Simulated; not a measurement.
Species: Es4+. Configuration: [Xe] 4f14 5d10 5f(up 5, down 5) 6p6 6s(up 1, down 0) (spins set by hand, not the high-spin state).

All-electron calculation, scalar-relativistic Kohn-Sham, r2SCAN, spin-polarised, spherical densities, finite nucleus; meta-GGA in the generalised Kohn-Sham scheme; Fermi nuclear charge, rms radius 5.85 fm (estimated from 0.836 A^(1/3) + 0.57 fm). Program: a radial shooting solver on a logarithmic mesh with Libxc functionals.

Energy parts (eV):
| part | energy |
|---|---|
| total | -919565.03 |
| kinetic | 1117556.14 |
| electron-nucleus | -2356827.34 |
| Hartree | 334362.08 |
| exchange-correlation | -14655.90 |

Orbitals (lengths in bohr, moments of r in powers of bohr; r(90%) holds 90 % of the orbital's charge):
orbital  occ.  eigenvalue (eV)      <r^2>   <1/r>       <r^4>  r(90%)
1s up       1        -139183.6  0.0002114   140.8   1.313e-07  0.0228
1s down     1        -139183.5  0.0002114   140.8   1.313e-07  0.0228
2s up       1        -26861.95   0.003124   33.28  0.00001729  0.0802
2s down     1        -26861.90   0.003124   33.28  0.00001729  0.0802
2p up       3        -21698.91   0.002917   26.56  0.00001709  0.0799
2p down     3        -21698.86   0.002917   26.56  0.00001709  0.0799
3s up       1        -6989.017    0.02003   12.18   0.0006068   0.194
3s down     1        -6988.964    0.02003   12.18   0.0006068   0.194
3p up       3        -5575.684    0.02217   10.32   0.0007704   0.207
3p down     3        -5575.629    0.02217   10.32   0.0007704   0.207
3d up       5        -4481.914    0.01862   9.472   0.0006029   0.195
3d down     5        -4481.854    0.01862   9.472   0.0006029   0.195
4s up       1        -1897.326    0.09096   5.331     0.01179   0.406
4s down     1        -1897.187    0.09096   5.331     0.01179   0.406
4p up       3        -1435.791     0.1083   4.600     0.01702   0.445
4p down     3        -1435.642     0.1083   4.600     0.01702   0.445
4d up       5        -1016.963     0.1173   4.147     0.02101   0.471
4d down     5        -1016.797     0.1173   4.147     0.02100   0.471
4f up       7        -591.3628     0.1118   3.804     0.02169   0.476
4f down     7        -591.2086     0.1117   3.804     0.02168   0.476
5s up       1        -470.6437     0.3755   2.448      0.1967   0.816
5s down     1        -470.3919     0.3754   2.447      0.1964   0.816
5p up       3        -323.9401     0.4822   2.089      0.3304   0.930
5p down     3        -323.7083     0.4814   2.090      0.3287   0.929
5d up       5        -180.8796     0.6500   1.758      0.6339    1.10
5d down     5        -180.4797     0.6470   1.762      0.6269    1.09
5f up       5         -49.7122      1.335   1.241       3.340    1.66
5f down     5         -49.0106      1.335   1.244       3.370    1.66
6s up       1        -103.9958      1.752   1.060       4.346    1.77
6s down     0        -102.4032      1.761   1.058       4.405    1.78
6p up       3         -67.6027      2.596  0.8475       9.706    2.17
6p down     3         -66.4714      2.636  0.8393       10.03    2.19

The highest occupied level is 5f down at -49.011 eV. The configuration is held as typed, so some empty levels lie below it. The electron density at the nucleus is 1.255e+07 e/bohr^3 (large components only).

Time and hardware: the calculation behind this took 0.44 s (wall time) on one thread (processor not recorded).
